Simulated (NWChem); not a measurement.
```tsv
	SMILES	formula	geometry optimised at
A	[Sb]([F])([F])[Br]	SbBrF2	PBE0/def2-SVP
B	FC1=C(F)OCO1	C3H2F2O2	PBE0/def2-SVP
C	C[SiH2]I	CH5ISi	PBE-D3(BJ)/def2-SVP
D	[CH3][Hf](=[S])[Cl]	CH3ClHfS	PBE-D3(BJ)/def2-SVP
```

Rank by dipole moment, lowest first, as NWChem gives it at B3LYP/def2-SVP; def2 core potentials past Kr. Flexible species stand in one conformer each, which need not be the lowest.

B (1.57 D), C (2.00 D), A (3.42 D), D (5.62 D)
